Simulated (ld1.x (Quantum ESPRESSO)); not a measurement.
# Pseudopotential generation for neptunium (Np): TM, PBEsol, scalar-relativistic.

Np (Z = 93), norm-conserving Troullier–Martins (Kleinman–Bylander form), made with ld1.x (Quantum ESPRESSO) 7.5 (PBEsol, scalar-relativistic). Core [Xe] 4f14 5d10, reference 5f4 6s2 6p6 6d1 7s1.75 7p0.25. Waves: 6s (bound): rc 2.20 bohr; 6d (bound): rc 4.10 bohr; 5f (bound): rc 1.80 bohr; 6p (bound): rc 2.30 bohr. Local part: the p channel. Core correction: none.

Occupied shells without a wave of their own: 7p, 7s. They enter only through the test configuration that unscreens the potential.

All-electron outer shells of the reference configuration (PBEsol, scalar-relativistic, ld1.x):

```csv
shell,level (eV),outermost node (bohr),outermost maximum (bohr)
5p,-217.65,0.40,0.69
5d,-104.98,0.42,0.78
6s,-50.39,0.76,1.32
6p,-24.39,0.87,1.58
5f,-4.66,0.43,1.02
7s,-4.58,1.71,3.38
6d,-2.58,1.05,2.35
7p,-1.30,2.17,4.85
```

Does the generator finish with these settings?

Yes, a potential is produced.

Estimate the cutoffs (Ry, on a coarse ladder) from which the occupation-weighted sum of valence levels, in a spherical-Bessel basis at the reference potential, stays within 10 and 1 mRy of its value at 400 Ry.

90 Ry and 100 Ry.

Does the potential have ghost states?

No extra level below or beside the all-electron valence levels (s, d, f, p tested).

Which valence shell sets the plane-wave cutoff?

5f: its level needs 100 Ry to come within 1 mRy, against 40 Ry for 6s.

Its largest configuration-test error is -812 meV (5f4 6s2 6p6 6d2 7s1 7p0). 1 of 7 tests not solved or not reliable. Not counted: 5f4 6s2 6p6 6d1 7s0 7p1 (an occupied level unbound or not found, printed error -2.5 eV).

Cost: the run behind this took 9.8 s on one thread (processor not recorded).
